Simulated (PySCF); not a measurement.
# Energy of a gas-phase reaction

Reaction: Zn(CH3)NH2 + silylamine → Zn(CH3)NHSiH3 + ammonia. Separate species in the gas phase, each in one low structure relaxed by PBE0-D3(BJ)/def2-SVP, with no frequency check at that level.

```json
{"species": "Zn(CH3)NH2", "role": "reactant", "SMILES": "[CH3][Zn][NH2]", "charge": "0", "multiplicity": "1"}
{"species": "silylamine", "role": "reactant", "SMILES": "N[SiH3]", "charge": "0", "multiplicity": "1"}
{"species": "Zn(CH3)NHSiH3", "role": "product", "SMILES": "[CH3][Zn][NH][SiH3]", "charge": "0", "multiplicity": "1"}
{"species": "ammonia", "role": "product", "SMILES": "N", "charge": "0", "multiplicity": "1"}
```

Electronic reaction energies: CAM-B3LYP-D3(BJ)/def2-TZVP -4.6 kcal/mol (PySCF).

(1) What does PBE0-D3(BJ)/def2-TZVP give?

Answers

(1) -5.2 kcal/mol.

The 2 runs behind this took 83 s in all, one thread each of Intel Xeon on a shared host, launched as `OMP_NUM_THREADS=1 python cluster_run.py task.json out`.
